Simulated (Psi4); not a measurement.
The aim was a calculation of benzene (C6H6), singlet, at a GFN2-xTB geometry with HF/STO-3G in Psi4.

The Psi4 input:
```
memory 2 GB

molecule mol {
0 1
C 
C  1 1.384584
C  2 1.384584 1 120.000000
C  3 1.384584 2 120.000000 1 0.000000
C  4 1.384584 3 120.000000 2 -0.000000
C  1 1.384584 2 120.000000 3 -0.000000
H  1 1.080466 2 120.000001 3 -180.000000
H  2 1.080466 1 120.000000 7 0.000000
H  3 1.080466 4 120.000000 5 180.000000
H  4 1.080466 5 120.000001 6 180.000000
H  5 1.080466 4 120.000000 10 -0.000000
H  6 1.080466 1 120.000000 7 0.000000
}

set {
  basis sto-3g
  reference rhf
  docc [22, 1]
}

energy('scf')
print_variables()
```

Output, abridged:

```
   => Loading Basis Set <=

    Name: STO-3G
    Role: ORBITAL
    Keyword: BASIS

Traceback (most recent call last):
  File "psi4", line 375, in <module>
  File "<string>", line 34, in <module>
  File "site-packages/psi4/driver/driver.py", line 533, in energy
  File "site-packages/psi4/driver/procrouting/proc.py", line 2760, in run_scf
  File "site-packages/psi4/driver/procrouting/proc.py", line 1939, in scf_helper
  File "site-packages/psi4/driver/procrouting/proc.py", line 1438, in scf_wavefunction_factory

RuntimeError:
Fatal Error: Input DOCC array has the wrong dimensions
The most recent 5 function calls were:

psi::PsiException::PsiException(std::__cxx11::basic_string<char, std::char_traits<char>, std::allocator<char> >, char const*, int)

Printing out the relevant lines from the Psithon --> Python processed input file:
    ""","mol")
    core.IO.set_default_namespace("mol")
    core.set_global_option("BASIS", "sto-3g")
    core.set_global_option("REFERENCE", "rhf")
    core.set_global_option("DOCC", [22, 1])
--> energy('scf')
    print_variables()

!----------------------------------------------------------------------------------!
!                                                                                  !
! Fatal Error: Input DOCC array has the wrong dimensions                           !
! The most recent 5 function calls were:                                           !
! psi::PsiException::PsiException(std::__cxx11::basic_string<char,                 !
!     std::char_traits<char>, std::allocator<char> >, char const*, int)            !
!                                                                                  !
!----------------------------------------------------------------------------------!
```

Problem. Find the mistake and give the fix.

Solution. docc doesn't fit the electrons and irreps. The program stops before any SCF cycle: `Fatal Error: Input DOCC array has the wrong dimensions`. Mend: drop docc.
```diff
   reference rhf
-  docc [22, 1]
 }
```
The mended run converges to -227.89199 Eh.
